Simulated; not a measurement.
Program: an electronic-structure code. Geometries: PBE0-D4/def2-TZVP. ΔE: electronic, gas phase. CCSD(T)/CBS is the MP2 limit (def2-TZVPP, def2-QZVPP) plus CCSD(T) − MP2 in def2-TZVPP, frozen cores. DFT in def2-TZVPP. Elements past krypton have def2 core potentials. For In outer-core shells are correlated without core-valence functions, which leaves a few kJ/mol of doubt a bond. One conformer a species, not always the lowest.

`C[CH2][InH][F]` + `OC(F)(F)F` → `CCOC(F)(F)F` + `[F][InH2]`  (substitution at a C–In bond)

```tsv
level	ΔE (kcal/mol)
LDA (SPW92)	9.3
revPBE-D4	11.0
ωB97M-V	9.6
PBE0	10.8
r2SCAN0	10.1
HF/def2-TZVPP	5.6
CCSD(T)/def2-TZVPP	11.1
SCS-MP2/def2-QZVPP	12.4
```

**Question.** What does CCSD(T)/CBS give? (Estimate.)

**Answer.** The calculation gave: +12.3 kcal/mol. The listed levels differ from it by -3.0, -1.3, -2.7, -1.5, -2.2, -6.7, -1.2, 0.1 kcal/mol.

Largest T1 diagnostic among the species: 0.016.

In def2-TZVPP, CCSD(T) changes the Hartree–Fock value by +5.5 kcal/mol (the triples alone add +0.5 kcal/mol) and MP2 changes it by +8.2 kcal/mol. From BLYP to BHLYP (50 % exact exchange), in def2-TZVPP and without D4, ΔE moves by −2.0 kcal/mol. At CCSD(T), def2-SVP lies −4.9 kcal/mol from the extrapolated value and def2-TZVPP −1.2 kcal/mol.

CCSD(T)/CBS has its own doubt, a few kJ/mol and more with outer-core shells, so smaller differences from it don't rank the levels.

Wall times of runs on species here (4 to 12 atoms): revPBE-D4/def2-TZVPP single point (4 runs), 0.8 to 2.6 s each on 2 to 4 threads, plus one NVIDIA H100 GPU for one of the runs; PBE0-D4/def2-TZVP vibrational analysis (4 runs), 18 s to 2.1 min each on 2 to 4 threads, plus one NVIDIA H100 GPU for one of the runs. The processor wasn't recorded. Some GPUs were shared, so the times are rough. The program was a development build.
